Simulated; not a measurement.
Isolated molecules relaxed with PBE0-D4/def2-TZVP; ΔE leaves out vibrations. CCSD(T)/CBS adds triple-zeta CCSD(T) − MP2 to the extrapolated MP2 energy (def2 sets, frozen cores). DFT in def2-TZVPP. B3LYP here is the variant with VWN-RPA as its local correlation; programs differ in this. HSE06 is defined as in plane-wave codes. For Ge outer-core shells are correlated without core-valence functions, which leaves a few kJ/mol of doubt a bond. Scalar relativity is left out up to krypton. One conformer a species, not always the lowest.

Reaction (redistribution): `C[O][GeH2][CH3]` + `BCC#CF` → `[CH3][GeH2][C]#CF` + `BCOC`

```
             level  ΔE (kJ/mol)  difference from CCSD(T)/CBS
       LDA (SPW92)         55.7                         -3.6
            PBE-D4         55.7                         -3.6
         revPBE-D4         55.7                         -3.6
           BLYP-D4         57.8                         -1.5
         r2SCAN-D4         56.8                         -2.5
            B97M-V         58.2                         -1.1
           PBE0-D4         57.5                         -1.8
          B3LYP-D4         59.2                         -0.1
        r2SCANh-D4         57.5                         -1.8
        r2SCAN0-D4         58.6                         -0.7
          HSE06-D4         57.3                         -2.0
          BHLYP-D4         60.7                          1.4
      CAM-B3LYP-D4         59.5                          0.2
           ωB97X-V         57.4                         -1.9
            B2PLYP         58.2                         -1.1
               PBE         55.1                         -4.2
            revPBE         54.6                         -4.7
              BLYP         56.5                         -2.8
            r2SCAN         56.6                         -2.7
              PBE0         57.0                         -2.3
             B3LYP         58.2                         -1.1
           r2SCANh         57.4                         -1.9
           r2SCAN0         58.4                         -0.9
             HSE06         56.8                         -2.5
             BHLYP         59.9                          0.6
           LC-ωPBE         60.4                          1.1
RPA@PBE/def2-TZVPP         49.6                         -9.7
       HF/def2-SVP         58.2                         -1.1
      MP2/def2-SVP         61.8                          2.5
     CCSD/def2-SVP         57.9                         -1.4
  CCSD(T)/def2-SVP         56.4                         -2.9
     HF/def2-TZVPP         59.9                          0.6
    MP2/def2-TZVPP         58.2                         -1.1
   CCSD/def2-TZVPP         55.1                         -4.2
CCSD(T)/def2-TZVPP         53.6                         -5.7
     HF/def2-QZVPP         61.3                          2.0
    MP2/def2-QZVPP         62.0                          2.7
SCS-MP2/def2-QZVPP         60.8                          1.5
      HF/CBS(def2)         61.5                          2.2
    CCSD/CBS(def2)         60.8                          1.5
       CCSD(T)/CBS         59.3                            0
```

Q: What do rigid-rotor, harmonic-oscillator terms from PBE0-D4/def2-TZVP frequencies (298.15 K, 1 bar) make of the CCSD(T)/CBS value? (An estimate is asked.)

A: the program gave: ΔZPE = +2.3 kJ/mol, ΔH = +60.3 kJ/mol, ΔS = -15 J/(mol·K), ΔG = +64.9 kJ/mol.

Largest T1 diagnostic among the species: 0.012.

From BLYP to BHLYP (50 % exact exchange), in def2-TZVPP and without D4, ΔE moves by +3.5 kJ/mol. Leaving LDA and LC-ωPBE aside and taking each functional with its dispersion term where it has one, the values spread over 5.0 kJ/mol, from revPBE-D4 to BHLYP-D4.

CCSD(T)/CBS has its own doubt, a few kJ/mol and more with outer-core shells, so smaller differences from it don't rank the levels.

Wall-clock times of runs on species here (9 to 12 atoms): revPBE-D4/def2-TZVPP single point (4 runs), 1.1 to 2.5 s each; PBE0-D4/def2-TZVPP single point (4 runs), 1.6 to 3.2 s each; B3LYP-D4/def2-TZVPP single point (4 runs), 2.4 to 5.5 s each; r2SCAN0-D4/def2-TZVPP single point (4 runs), 2.2 to 5.5 s each; PBE0-D4/def2-TZVP relaxation (4 runs), 12 to 30 s each; PBE0-D4/def2-TZVP vibrational analysis (4 runs), 80 s to 2.5 min each. They ran on 2 to 4 threads of various Arm Neoverse and Intel Xeon processors. The hosts were shared, and the program was a development build.
